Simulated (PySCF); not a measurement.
PySCF input for CH3BBrClO, SMILES COB(Cl)Br, M06-2X/def2-TZVP. Coordinates come from a B3LYP-D3(BJ)/def2-SVP optimisation. One conformer was computed; it need not be the lowest.

```python
import numpy as np
from pyscf import gto, scf, dft, lo
from pyscf.data import radii
from pyscf.prop.polarizability import rks as pol

mol = gto.M(
    atom='''
    B    -0.22862304   -0.56837295    0.11799957
    Cl   -0.58751690   -1.24022959    1.70749514
    Br    0.48202334    1.23811359   -0.00066989
    O    -0.45621135   -1.32117260   -0.95406889
    C    -0.24835860   -1.00428850   -2.32029871
    H     0.46458581   -1.72803264   -2.74227501
    H    -1.20742495   -1.10082634   -2.85026344
    H     0.14276695    0.01576268   -2.44708759
    ''',
    basis='def2-TZVP',
    charge=0,
    spin=0,
    max_memory=1600,
    verbose=4,
)
mf = dft.RKS(mol, xc='m06-2x').density_fit(auxbasis='def2-universal-jkfit')
mf.grids.level = 4
mf.conv_tol = 1e-10
mf.max_cycle = 100
mf.kernel()
mf.analyze()

# [left out here: the lines that compute and print the populations, bond orders and multipoles]
```

Output:

```
PySCF version 2.14.0

[INPUT] verbose = 4
[INPUT] num. atoms = 8
[INPUT] num. electrons = 74
[INPUT] charge = 0
[INPUT] spin (= nelec alpha-beta = 2S) = 0
[INPUT] symmetry False subgroup None
[INPUT] Mole.unit = angstrom
[INPUT] Symbol           X                Y                Z      unit          X                Y                Z       unit  Magmom
[INPUT]  1 B     -0.228623040000  -0.568372950000   0.117999570000 AA   -0.432034931365  -1.074069212111   0.222986870116 Bohr   0.0
[INPUT]  2 Cl    -0.587516900000  -1.240229590000   1.707495140000 AA   -1.110246034553  -2.343694256682   3.226698173626 Bohr   0.0
[INPUT]  3 Br     0.482023340000   1.238113590000  -0.000669890000 AA    0.910892098248   2.339695596202  -0.001265908634 Bohr   0.0
[INPUT]  4 O     -0.456211350000  -1.321172600000  -0.954068890000 AA   -0.862114506418  -2.496654377280  -1.802928906068 Bohr   0.0
[INPUT]  5 C     -0.248358600000  -1.004288500000  -2.320298710000 AA   -0.469329734680  -1.897830215050  -4.384729089082 Bohr   0.0
[INPUT]  6 H      0.464585810000  -1.728032640000  -2.742275010000 AA    0.877939942259  -3.265508423909  -5.182148727139 Bohr   0.0
[INPUT]  7 H     -1.207424950000  -1.100826340000  -2.850263440000 AA   -2.281702471467  -2.080260293307  -5.386217284461 Bohr   0.0
[INPUT]  8 H      0.142766950000   0.015762680000  -2.447087590000 AA    0.269790435139   0.029787148189  -4.624325347922 Bohr   0.0

nuclear repulsion = 377.365906621359
number of shells = 74
number of NR pGTOs = 328
number of NR cGTOs = 196
basis = def2-TZVP
ecp = {}


[settings echo left out]
init E= -3174.04891093963
  HOMO = -0.352039439225728  LUMO = -0.0228288748201797  gap/eV = 8.95828
cycle= 1 E= -3174.43443351621  delta_E= -0.386  |g|= 0.574  |ddm|= 2.27
  HOMO = -0.353545021999282  LUMO = -0.00450433659871352  gap/eV = 9.49788
cycle= 2 E= -3174.41337711433  delta_E= 0.0211  |g|= 0.704  |ddm|= 0.688
  HOMO = -0.351105447185503  LUMO = 0.0138594818771659  gap/eV = 9.93120
[...]
MO #138 energy= 2.3257511865765    occ= 0
MO #139 energy= 2.33874723876515   occ= 0
MO #140 energy= 2.38392747012472   occ= 0
MO #141 energy= 2.45936293766234   occ= 0
MO #142 energy= 2.48686509222174   occ= 0
MO #143 energy= 2.50149593680836   occ= 0
MO #144 energy= 2.53466286887704   occ= 0
MO #145 energy= 2.557271461903     occ= 0
MO #146 energy= 2.5887645962402    occ= 0
MO #147 energy= 2.62281183023412   occ= 0
MO #148 energy= 2.66910147263395   occ= 0
MO #149 energy= 2.7255570983026    occ= 0
MO #150 energy= 2.74031103346648   occ= 0
MO #151 energy= 2.86017357967134   occ= 0
MO #152 energy= 2.88466372256259   occ= 0
MO #153 energy= 2.92667426333492   occ= 0
MO #154 energy= 2.99160605094847   occ= 0
MO #155 energy= 3.06761563095039   occ= 0
MO #156 energy= 3.07375576548226   occ= 0
MO #157 energy= 3.1246122985724    occ= 0
MO #158 energy= 3.21695104417871   occ= 0
MO #159 energy= 3.26458227032772   occ= 0
MO #160 energy= 3.30573364775563   occ= 0
MO #161 energy= 3.32504149537651   occ= 0
MO #162 energy= 3.40107910112049   occ= 0
MO #163 energy= 3.46133713388693   occ= 0
MO #164 energy= 3.51811049762628   occ= 0
MO #165 energy= 3.5500396322854    occ= 0
MO #166 energy= 3.74238201143049   occ= 0
MO #167 energy= 3.79962565657401   occ= 0
MO #168 energy= 4.06325880075463   occ= 0
MO #169 energy= 4.10395794884978   occ= 0
MO #170 energy= 4.13921384584624   occ= 0
MO #171 energy= 4.18613588974057   occ= 0
MO #172 energy= 4.22044281480879   occ= 0
MO #173 energy= 4.30009806992696   occ= 0
MO #174 energy= 4.34341636383011   occ= 0
MO #175 energy= 4.36829084679349   occ= 0
MO #176 energy= 4.62407754810751   occ= 0
MO #177 energy= 5.26360894354123   occ= 0
MO #178 energy= 5.29370294125016   occ= 0
MO #179 energy= 5.58474042016301   occ= 0
MO #180 energy= 5.6518020024923    occ= 0
MO #181 energy= 5.82831969011484   occ= 0
MO #182 energy= 6.03359071709823   occ= 0
MO #183 energy= 6.18231286320072   occ= 0
MO #184 energy= 6.5244144360375    occ= 0
MO #185 energy= 6.62184395621352   occ= 0
MO #186 energy= 6.82782356908978   occ= 0
MO #187 energy= 6.99003905099436   occ= 0
MO #188 energy= 7.16120111847183   occ= 0
MO #189 energy= 7.65805019723807   occ= 0
MO #190 energy= 10.8336650106032   occ= 0
MO #191 energy= 10.9112513900016   occ= 0
MO #192 energy= 11.3548172404787   occ= 0
MO #193 energy= 14.6076222424102   occ= 0
MO #194 energy= 22.4001317221303   occ= 0
MO #195 energy= 25.3356281288758   occ= 0
MO #196 energy= 43.9839931525399   occ= 0
 ** Mulliken pop on meta-lowdin orthogonal AOs  **
 ** Mulliken pop  **
pop of  0 B 1s            1.99975
pop of  0 B 2s            0.73131
pop of  0 B 3s            0.00944
pop of  0 B 4s            0.00048
pop of  0 B 5s            0.00063
pop of  0 B 2px           0.53466
pop of  0 B 2py           0.68012
pop of  0 B 2pz           0.70434
pop of  0 B 3px           0.00456
pop of  0 B 3py           0.01244
pop of  0 B 3pz           0.01202
pop of  0 B 4px           0.00030
pop of  0 B 4py           0.00118
pop of  0 B 4pz           0.00164
pop of  0 B 3dxy          0.00384
pop of  0 B 3dyz          0.00445
pop of  0 B 3dz^2         0.00390
pop of  0 B 3dxz          0.00576
pop of  0 B 3dx2-y2       0.00360
pop of  0 B 4dxy          0.00029
pop of  0 B 4dyz          0.00039
pop of  0 B 4dz^2         0.00058
pop of  0 B 4dxz          0.00021
pop of  0 B 4dx2-y2       0.00031
pop of  0 B 4f-3          0.00064
pop of  0 B 4f-2          0.00034
pop of  0 B 4f-1          0.00112
pop of  0 B 4f+0          0.00084
pop of  0 B 4f+1          0.00069
pop of  0 B 4f+2          0.00038
pop of  0 B 4f+3          0.00080
pop of  1 Cl 1s           1.99999
pop of  1 Cl 2s           1.99975
pop of  1 Cl 3s           1.80820
pop of  1 Cl 4s           0.00392
pop of  1 Cl 5s           0.00023
pop of  1 Cl 2px          1.99998
pop of  1 Cl 2py          1.99998
pop of  1 Cl 2pz          1.99997
pop of  1 Cl 3px          1.84813
pop of  1 Cl 3py          1.84998
pop of  1 Cl 3pz          1.54760
pop of  1 Cl 4px          0.00151
pop of  1 Cl 4py          0.00299
pop of  1 Cl 4pz          0.00390
pop of  1 Cl 5px          0.00007
pop of  1 Cl 5py          0.00008
pop of  1 Cl 5pz          0.00020
pop of  1 Cl 6px          0.00007
pop of  1 Cl 6py          0.00014
pop of  1 Cl 6pz          0.00016
pop of  1 Cl 3dxy         0.00071
pop of  1 Cl 3dyz         0.00544
pop of  1 Cl 3dz^2        0.00709
pop of  1 Cl 3dxz         0.00333
pop of  1 Cl 3dx2-y2      0.00067
pop of  1 Cl 4dxy         0.00007
pop of  1 Cl 4dyz         0.00021
pop of  1 Cl 4dz^2        0.00022
pop of  1 Cl 4dxz         0.00013
pop of  1 Cl 4dx2-y2      0.00006
pop of  1 Cl 4f-3         0.00001
pop of  1 Cl 4f-2         0.00016
pop of  1 Cl 4f-1         0.00054
pop of  1 Cl 4f+0         0.00037
pop of  1 Cl 4f+1         0.00027
pop of  1 Cl 4f+2         0.00015
pop of  1 Cl 4f+3         0.00001
pop of  2 Br 1s           1.99997
pop of  2 Br 2s           1.99918
pop of  2 Br 3s           1.99825
pop of  2 Br 4s           1.87768
pop of  2 Br 5s           0.00345
pop of  2 Br 6s           0.00263
pop of  2 Br 2px          1.99998
pop of  2 Br 2py          1.99998
pop of  2 Br 2pz          1.99998
pop of  2 Br 3px          1.99983
pop of  2 Br 3py          1.99979
pop of  2 Br 3pz          1.99985
pop of  2 Br 4px          1.81104
pop of  2 Br 4py          1.45915
pop of  2 Br 4pz          1.94012
pop of  2 Br 5px          0.00132
pop of  2 Br 5py          0.00289
pop of  2 Br 5pz          0.00258
pop of  2 Br 6px          0.00032
pop of  2 Br 6py          0.00026
pop of  2 Br 6pz          0.00032
pop of  2 Br 3dxy         1.99997
pop of  2 Br 3dyz         1.99997
pop of  2 Br 3dz^2        1.99997
pop of  2 Br 3dxz         1.99997
pop of  2 Br 3dx2-y2      1.99997
pop of  2 Br 4dxy         0.00364
pop of  2 Br 4dyz         0.00144
pop of  2 Br 4dz^2        0.00197
pop of  2 Br 4dxz         0.00032
pop of  2 Br 4dx2-y2      0.00386
pop of  2 Br 5dxy         0.00014
pop of  2 Br 5dyz         0.00053
pop of  2 Br 5dz^2        0.00012
pop of  2 Br 5dxz         0.00015
pop of  2 Br 5dx2-y2      0.00014
pop of  2 Br 6dxy         0.00004
pop of  2 Br 6dyz         0.00003
pop of  2 Br 6dz^2        0.00003
pop of  2 Br 6dxz         0.00002
pop of  2 Br 6dx2-y2      0.00004
pop of  2 Br 4f-3         0.00035
pop of  2 Br 4f-2         0.00010
pop of  2 Br 4f-1         0.00033
pop of  2 Br 4f+0         0.00014
pop of  2 Br 4f+1         0.00008
pop of  2 Br 4f+2         0.00012
pop of  2 Br 4f+3         0.00047
pop of  3 O 1s            1.99998
pop of  3 O 2s            1.51945
pop of  3 O 3s            0.00300
pop of  3 O 4s            0.00070
pop of  3 O 5s            0.00003
pop of  3 O 2px           1.71641
pop of  3 O 2py           1.75689
pop of  3 O 2pz           1.32910
pop of  3 O 3px           0.00306
pop of  3 O 3py           0.00426
pop of  3 O 3pz           0.00393
pop of  3 O 4px           0.00072
pop of  3 O 4py           0.00072
pop of  3 O 4pz           0.00027
pop of  3 O 3dxy          0.00192
pop of  3 O 3dyz          0.00301
pop of  3 O 3dz^2         0.00146
pop of  3 O 3dxz          0.00062
pop of  3 O 3dx2-y2       0.00198
pop of  3 O 4dxy          0.00013
pop of  3 O 4dyz          0.00020
pop of  3 O 4dz^2         0.00013
pop of  3 O 4dxz          0.00006
pop of  3 O 4dx2-y2       0.00015
pop of  3 O 4f-3          0.00002
pop of  3 O 4f-2          0.00006
pop of  3 O 4f-1          0.00061
pop of  3 O 4f+0          0.00042
pop of  3 O 4f+1          0.00029
pop of  3 O 4f+2          0.00010
pop of  3 O 4f+3          0.00002
pop of  4 C 1s            1.99995
pop of  4 C 2s            1.01936
pop of  4 C 3s            0.00308
pop of  4 C 4s            0.00128
pop of  4 C 5s            0.00009
pop of  4 C 2px           1.14432
pop of  4 C 2py           1.13723
pop of  4 C 2pz           0.77273
pop of  4 C 3px           0.00330
pop of  4 C 3py           0.00401
pop of  4 C 3pz           0.00570
pop of  4 C 4px           0.00039
pop of  4 C 4py           0.00046
pop of  4 C 4pz           0.00056
pop of  4 C 3dxy          0.00139
pop of  4 C 3dyz          0.00179
pop of  4 C 3dz^2         0.00296
pop of  4 C 3dxz          0.00251
pop of  4 C 3dx2-y2       0.00139
pop of  4 C 4dxy          0.00018
pop of  4 C 4dyz          0.00026
pop of  4 C 4dz^2         0.00004
pop of  4 C 4dxz          0.00009
pop of  4 C 4dx2-y2       0.00018
pop of  4 C 4f-3          0.00022
pop of  4 C 4f-2          0.00010
pop of  4 C 4f-1          0.00014
pop of  4 C 4f+0          0.00062
pop of  4 C 4f+1          0.00016
pop of  4 C 4f+2          0.00012
pop of  4 C 4f+3          0.00066
pop of  5 H 1s            0.86300
pop of  5 H 2s            0.00521
pop of  5 H 3s            0.00279
pop of  5 H 2px           0.00039
pop of  5 H 2py           0.00045
pop of  5 H 2pz           0.00021
pop of  6 H 1s            0.86276
pop of  6 H 2s            0.00522
pop of  6 H 3s            0.00279
pop of  6 H 2px           0.00071
pop of  6 H 2py           0.00006
pop of  6 H 2pz           0.00028
pop of  7 H 1s            0.87284
pop of  7 H 2s            0.00463
pop of  7 H 3s            0.00269
pop of  7 H 2px           0.00018
pop of  7 H 2py           0.00085
pop of  7 H 2pz           0.00019
 [note: PySCF takes these on meta-Lowdin orbitals]
 ** Mulliken atomic charges  **
charge of    0B =      0.27898
charge of    1Cl =     -0.08630
charge of    2Br =     -0.11248
charge of    3O =     -0.34969
charge of    4C =     -0.10527
charge of    5H =      0.12795
charge of    6H =      0.12819
charge of    7H =      0.11862
Dipole moment(X, Y, Z, Debye):  0.06978, -0.21551, -2.48713
Mulliken charges [ 0.3004 -0.1151 -0.16   -0.235  -0.2355  0.1512  0.1512  0.1428] spin [0. 0. 0. 0. 0. 0. 0. 0.]
lowdin charges [-1.4584  0.5665  0.4749  0.3558 -0.2909  0.1193  0.1192  0.1136] spin [0. 0. 0. 0. 0. 0. 0. 0.]
meta_lowdin charges [ 0.279  -0.0863 -0.1125 -0.3497 -0.1053  0.128   0.1282  0.1186] spin [0. 0. 0. 0. 0. 0. 0. 0.]
IAO charges [ 0.2671 -0.086  -0.0765 -0.3766 -0.1889  0.1582  0.1584  0.1442] spin [0. 0. 0. 0. 0. 0. 0. 0.]
bond order B1-Cl2: Mayer 1.279, Wiberg (Lowdin) 2.134
bond order B1-Br3: Mayer 1.180, Wiberg (Lowdin) 1.982
bond order Cl2-Br3: Mayer 0.017, Wiberg (Lowdin) 0.104
bond order B1-O4: Mayer 1.400, Wiberg (Lowdin) 2.001
bond order Cl2-O4: Mayer 0.008, Wiberg (Lowdin) 0.101
bond order Br3-O4: Mayer 0.033, Wiberg (Lowdin) 0.103
bond order B1-C5: Mayer 0.037, Wiberg (Lowdin) 0.254
bond order O4-C5: Mayer 0.859, Wiberg (Lowdin) 1.361
bond order C5-H6: Mayer 0.969, Wiberg (Lowdin) 0.935
bond order C5-H7: Mayer 0.969, Wiberg (Lowdin) 0.935
bond order C5-H8: Mayer 0.967, Wiberg (Lowdin) 0.922
dipole / D [ 0.0698 -0.2155 -2.4871] traceless quadrupole (Buckingham) / D A [[-1.3835 -1.4589  0.8757]
 [-1.4589 -4.0016  3.2204]
 [ 0.8757  3.2204  5.3851]]
ESP charges [ 0.2586 -0.1212 -0.1103 -0.2285 -0.1006  0.1131  0.1138  0.0751]
Isotropic polarizability 60.4991692411
Polarizability anisotropy 18.7827762858
```

Self-consistency was reached.

Cost: around 2.8 core-minutes (rough).
